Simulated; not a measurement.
The numbers below are computed, except where a source is named.
Xe XXIX, configuration [Ar] 3d8 (the NIST ground configuration). Code: a radial shooting solver on a logarithmic mesh with Libxc functionals. Model: scalar-relativistic Kohn-Sham, r2SCAN, spin-polarised, spherical densities, finite nucleus; open shells are filled with parallel spins first (spin-orbit coupling, left out, can overturn this in heavy ions); meta-GGA in the generalised Kohn-Sham scheme; Fermi nuclear charge, rms radius 4.7859 fm.

Normalised radial functions P(r) = r R(r), r in bohr:

r	3d down
0.001046	0.0000
0.001329	0.0000
0.001703	0.0000
0.002165	0.0001
0.002753	0.0001
0.0035	0.0003
0.004449	0.0006
0.005701	0.0011
0.007247	0.0022
0.009213	0.0042
0.01171	0.0081
0.01501	0.0157
0.01908	0.0296
0.02426	0.0548
0.03083	0.0995
0.0392	0.1757
0.05023	0.3051
0.06386	0.4983
0.08118	0.7719
0.1032	1.1206
0.1322	1.5157
0.1681	1.8423
0.2137	1.9947
0.2717	1.8743
0.3454	1.4801
0.4426	0.9238
0.5626	0.4429
0.7153	0.1497
0.9093	0.0324
1.165	0.0037
1.481	0.0002
1.883	0.0000

3d down: eigenvalue -1621.0 eV, 0 radial nodes, <r> = 0.266 bohr, 90 % of the charge inside 0.412 bohr.

Timing: the calculation behind this took 0.17 s of wall time on one thread (processor not recorded).
